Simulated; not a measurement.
Values are calculated unless marked as measured or tabulated.
Si+, 13 electrons, occupied as [Ne] 3s2 3p1. Code: a radial shooting solver on a logarithmic mesh with Libxc functionals. Model: non-relativistic Kohn-Sham, MS2 meta-GGA, spin-polarised, spherical densities, point nucleus; open shells are filled with parallel spins first; meta-GGA in the generalised Kohn-Sham scheme.

Local quantities along the radius. ELF = 1/(1 + alpha^2) is the electron localisation function; alpha = (tau - tau_W)/tau_unif compares the Pauli kinetic energy density with that of the uniform gas (summed over spins); r v_xc is r times the local exchange-correlation potential of spin up (hartree bohr, multiplicative part alone); 4 pi r^2 rho is in e/bohr; s = |grad rho|/(2 (3 pi^2)^(1/3) rho^(4/3)) is the reduced gradient.

| r (bohr) | ELF | alpha | r v_xc | 4 pi r^2 rho | s |
|---|---|---|---|---|---|
| 0.00748 | 1.000 | 0.009605 | -0.1047 | 1.010 | 0.4009 |
| 0.009585 | 1.000 | 0.01040 | -0.1291 | 1.563 | 0.4087 |
| 0.01228 | 1.000 | 0.01152 | -0.1590 | 2.380 | 0.4188 |
| 0.01574 | 1.000 | 0.01314 | -0.1952 | 3.549 | 0.4321 |
| 0.02017 | 1.000 | 0.01557 | -0.2384 | 5.150 | 0.4496 |
| 0.02585 | 1.000 | 0.01936 | -0.2888 | 7.220 | 0.4729 |
| 0.03286 | 0.999 | 0.02538 | -0.3445 | 9.603 | 0.5030 |
| 0.04211 | 0.999 | 0.03629 | -0.4089 | 12.21 | 0.5449 |
| 0.05396 | 0.997 | 0.05740 | -0.4813 | 14.48 | 0.6018 |
| 0.06915 | 0.990 | 0.1027 | -0.5695 | 15.75 | 0.6788 |
| 0.08861 | 0.957 | 0.2117 | -0.6918 | 15.45 | 0.7781 |
| 0.1136 | 0.802 | 0.4964 | -0.5066 | 13.60 | 0.8828 |
| 0.1444 | 0.425 | 1.162 | -0.5595 | 11.19 | 0.9048 |
| 0.185 | 0.208 | 1.949 | -0.5104 | 9.664 | 0.6878 |
| 0.237 | 0.288 | 1.574 | -0.5787 | 10.30 | 0.3696 |
| 0.3038 | 0.601 | 0.8153 | -0.8195 | 12.60 | 0.2912 |
| 0.3893 | 0.813 | 0.4795 | -1.013 | 14.32 | 0.3893 |
| 0.4988 | 0.868 | 0.3896 | -1.044 | 13.29 | 0.5603 |
| 0.6341 | 0.838 | 0.4398 | -0.9829 | 9.630 | 0.8026 |
| 0.8126 | 0.585 | 0.8417 | -0.5672 | 5.199 | 1.165 |
| 1.041 | 0.125 | 2.650 | -0.5897 | 2.394 | 1.339 |
| 1.334 | 0.115 | 2.769 | -0.5861 | 1.606 | 0.6710 |
| 1.71 | 0.707 | 0.6430 | -1.216 | 1.663 | 0.5080 |
| 2.174 | 0.901 | 0.3317 | -0.9885 | 1.465 | 0.8315 |
| 2.786 | 0.847 | 0.4250 | -0.6815 | 0.8612 | 1.424 |
| 3.57 | 0.554 | 0.8980 | -0.5726 | 0.3155 | 2.536 |
| 4.574 | 0.140 | 2.481 | -0.4003 | 0.07072 | 4.969 |
| 5.862 | 0.012 | 9.052 | -0.2722 | 0.009125 | 11.49 |
| 7.512 | 0.000 | 47.49 | -0.1287 | 0.0005996 | 33.10 |

On this mesh the ELF has minima near r = 0.18, 1.2 bohr, which separate the shells, and maxima near 0.50 (0.87), 2.2 (0.90).

Cost: the calculation behind this took 0.11 s (wall time) on one thread of Arm Neoverse V2. The host was shared with other jobs, which can slow a run.
